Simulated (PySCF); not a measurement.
Someone meant to run HF/def2-SVP, TDA run with PySCF on diantimony (Sb$_{2}$), singlet, at a GFN2-xTB geometry (core potentials on Sb).

PySCF was given this input:
```python
from pyscf import gto, scf, tdscf

mol = gto.Mole()
mol.atom = '''
    Sb   -0.000000   -0.000000   -1.267152
    Sb    0.000000    0.000000    1.267152
'''
mol.basis = 'def2-svp'
mol.ecp = {'Sb': 'def2-svp'}
mol.charge = 0
mol.spin = 0
mol.verbose = 4
mol.build()

mf = scf.RHF(mol)
mf.kernel()
td = mf.TDA()
td.nstates = 5
td.analyze()
td.kernel()
```

It wrote (shortened):

```
number of NR cGTOs = 52
basis = def2-svp
ecp = {'Sb': 'def2-svp'}

******** <class 'pyscf.scf.hf.RHF'> ********
method = RHF
initial guess = minao
damping factor = 0
level_shift factor = 0
DIIS = <class 'pyscf.scf.diis.CDIIS'>
diis_start_cycle = 1
diis_space = 8
diis_damp = 0
SCF conv_tol = 1e-09
SCF conv_tol_grad = None
SCF max_cycles = 50
direct_scf = True
direct_scf_tol = 1e-13
Set gradient conv threshold to 3.16228e-05
Initial guess from minao.
init E= -426.418820933218
  HOMO = -1.20892782557883  LUMO = -1.04305599442779  gap/eV = 4.51360
cycle= 1 E= -477.596853625761  delta_E= -51.2  |g|= 2.02  |ddm|= 12.9
  HOMO = -0.106672875197966  LUMO = 0.11512113111816  gap/eV = 6.03532
cycle= 2 E= -478.448295611216  delta_E= -0.851  |g|= 0.674  |ddm|= 5.16
  HOMO = -0.289461131925667  LUMO = -0.0108961472408401  gap/eV = 7.58014
cycle= 3 E= -478.52498548361  delta_E= -0.0767  |g|= 0.0392  |ddm|= 0.772
  HOMO = -0.289205535970408  LUMO = -0.0101966436592963  gap/eV = 7.59222
cycle= 4 E= -478.525870240137  delta_E= -0.000885  |g|= 0.0105  |ddm|= 0.128
  HOMO = -0.292543109068902  LUMO = -0.0123861415836091  gap/eV = 7.62346
cycle= 5 E= -478.525937238207  delta_E= -6.7e-05  |g|= 0.00261  |ddm|= 0.0246
  HOMO = -0.29237645291785  LUMO = -0.0122514421521909  gap/eV = 7.62259
cycle= 6 E= -478.525942647356  delta_E= -5.41e-06  |g|= 0.00024  |ddm|= 0.0108
  HOMO = -0.292325580895809  LUMO = -0.0121734203097216  gap/eV = 7.62333
cycle= 7 E= -478.525942677546  delta_E= -3.02e-08  |g|= 3.11e-05  |ddm|= 0.00063
  HOMO = -0.292322749185842  LUMO = -0.0121717904674874  gap/eV = 7.62330
cycle= 8 E= -478.525942677897  delta_E= -3.5e-10  |g|= 1.96e-06  |ddm|= 8.85e-05
  HOMO = -0.292322686421515  LUMO = -0.012171647289691  gap/eV = 7.62330
Extra cycle  E= -478.5259426779  delta_E= -3.3e-12  |g|= 5.96e-07  |ddm|= 8.44e-06
converged SCF energy = -478.5259426779
Traceback (most recent call last):
  File "input.py", line 19, in <module>
    td.analyze()
  File "site-packages/pyscf/tdscf/rhf.py", line 416, in analyze
TypeError: unsupported operand type(s) for *: 'NoneType' and 'float'
```

Question: Find the mistake and give the fix.

Answer: td.analyze() was called ahead of td.kernel(). The run stops with an error: `TypeError: unsupported operand type(s) for *: 'NoneType' and 'float'`. Mend: kernel first.
```diff
 td.nstates = 5
-td.analyze()
 td.kernel()
+td.analyze(verbose=3)
```
The mended run converges to -478.52594 Eh.
